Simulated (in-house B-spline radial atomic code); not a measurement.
# Mc II (Mc+): [Rn] 5f14 (6d3/2)4 (6d5/2)5 7s2 7p3 (with a hole in an inner shell)

Computed with an all-electron radial atomic-structure program (B-spline basis): Dirac-Hartree-Fock, average of the jj configuration, Fermi nucleus of rms radius 6.10357 fm.

Screening seen three ways: the hydrogenic charge with the same mean radius, Z_r = [3n² - l(l+1)]/(2<r>), the one with the same energy, Z_e = n√(-2ε), and Slater's rules. Values are occupation-weighted means over j. An effective charge above Z reflects the relativistic contraction of the inner shells.

```json
{"shell": "1s", "electrons": "2", "ε (eV)": "-207030", "<r> (bohr)": "0.009317", "Z_r": "160.99", "Z_e": "123.35", "Slater": "114.70"}
{"shell": "2s", "electrons": "2", "ε (eV)": "-42888", "<r> (bohr)": "0.03816", "Z_r": "157.22", "Z_e": "112.29", "Slater": "110.85"}
{"shell": "2p", "electrons": "6", "ε (eV)": "-33394", "<r> (bohr)": "0.03862", "Z_r": "129.46", "Z_e": "99.08", "Slater": "110.85"}
{"shell": "3s", "electrons": "2", "ε (eV)": "-11692", "<r> (bohr)": "0.1017", "Z_r": "132.80", "Z_e": "87.95", "Slater": "103.75"}
{"shell": "3p", "electrons": "6", "ε (eV)": "-9104.3", "<r> (bohr)": "0.1102", "Z_r": "113.44", "Z_e": "77.60", "Slater": "103.75"}
{"shell": "3d", "electrons": "10", "ε (eV)": "-6942.1", "<r> (bohr)": "0.1049", "Z_r": "100.11", "Z_e": "67.76", "Slater": "93.85"}
{"shell": "4s", "electrons": "2", "ε (eV)": "-3457.2", "<r> (bohr)": "0.2184", "Z_r": "109.91", "Z_e": "63.76", "Slater": "87.25"}
{"shell": "4p", "electrons": "6", "ε (eV)": "-2597.4", "<r> (bohr)": "0.2429", "Z_r": "94.67", "Z_e": "55.27", "Slater": "87.25"}
{"shell": "4d", "electrons": "10", "ε (eV)": "-1805.1", "<r> (bohr)": "0.2558", "Z_r": "82.09", "Z_e": "46.07", "Slater": "75.85"}
{"shell": "4f", "electrons": "14", "ε (eV)": "-1190.6", "<r> (bohr)": "0.2426", "Z_r": "74.20", "Z_e": "37.42", "Slater": "64.45"}
{"shell": "5s", "electrons": "2", "ε (eV)": "-957.72", "<r> (bohr)": "0.4325", "Z_r": "86.70", "Z_e": "41.95", "Slater": "57.35"}
{"shell": "5p", "electrons": "6", "ε (eV)": "-663.69", "<r> (bohr)": "0.4945", "Z_r": "73.81", "Z_e": "34.92", "Slater": "57.35"}
{"shell": "5d", "electrons": "10", "ε (eV)": "-376.27", "<r> (bohr)": "0.5646", "Z_r": "61.10", "Z_e": "26.29", "Slater": "43.85"}
{"shell": "6s", "electrons": "2", "ε (eV)": "-209.84", "<r> (bohr)": "0.8716", "Z_r": "61.96", "Z_e": "23.56", "Slater": "25.35"}
{"shell": "5f", "electrons": "14", "ε (eV)": "-140.08", "<r> (bohr)": "0.6582", "Z_r": "47.86", "Z_e": "16.04", "Slater": "32.45"}
{"shell": "6p", "electrons": "6", "ε (eV)": "-121.76", "<r> (bohr)": "1.065", "Z_r": "49.74", "Z_e": "17.95", "Slater": "25.35"}
{"shell": "6d", "electrons": "9", "ε (eV)": "-39.807", "<r> (bohr)": "1.437", "Z_r": "35.50", "Z_e": "10.26", "Slater": "12.20"}
{"shell": "7s", "electrons": "2", "ε (eV)": "-33.236", "<r> (bohr)": "2.021", "Z_r": "36.37", "Z_e": "10.94", "Slater": "7.15"}
{"shell": "7p", "electrons": "3", "ε (eV)": "-16.222", "<r> (bohr)": "2.84", "Z_r": "25.53", "Z_e": "7.64", "Slater": "7.15"}
```

The least bound orbital is 7p3/2 at -13.57 eV, and it is also the most diffuse (<r> = 3.094 bohr). The part-filled 6d shell lies below the filled 7s shell in orbital energy.

Time and hardware: the calculation behind this took 3.1 s on one thread (processor not recorded).
